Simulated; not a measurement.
```yaml
crystal:
  periodic: [true, true, true]
  atoms:
    - {symbol: Te, position_ang: [-0.322506, 0.006434, -1.381991]}
    - {symbol: C, position_ang: [1.469040, 0.048514, -0.352441]}
    - {symbol: N, position_ang: [2.515998, 0.074264, 0.151703]}
    - {symbol: C, position_ang: [-1.473410, -0.048439, 0.333756]}
    - {symbol: N, position_ang: [-2.189132, -0.080773, 1.248983]}
basis:
  gaussian: {orbitals: STO-3G}
magnetization: {spin_polarized: true, initial_magnetization: 2}
hamiltonian: {xc: {name: r2SCANh}, dispersion: d4}
output: {forces: true}
```

```sh
$ dft run in.yaml --threads 4 --pin off --events-out ev --progress --plain --max-ram 3916MiB
```

It prints (some lines left out):

```
Error: YAML parse error: error: line 2 column 3: crystal: missing field `lattice` (a structure is typed as `lattice` and `atoms`, a molecule's as `atoms` in Å alone, or read from a run's directory, `checkpoint`)
 --> <input>:2:3
  |
1 | crystal:
2 |   periodic: [true, true, true]
  |   ^ crystal: missing field `lattice` (a structure is typed as `lattice` and `atoms`, a molecule's as `atoms` in Å alone, or read from a run's directory, `checkpoint`)
3 |   atoms:
4 |     - {symbol: Te, position_ang: [-0.322506, 0.006434, -1.381991]}
  |
```

In this input the species is marked periodic without a cell. The input was rejected before any iteration.

Timing: the calculation behind this (5 atoms in its input) lasted 0.05 s of wall time on 4 threads of Arm Neoverse V1. The host was shared, and the program was a development build.
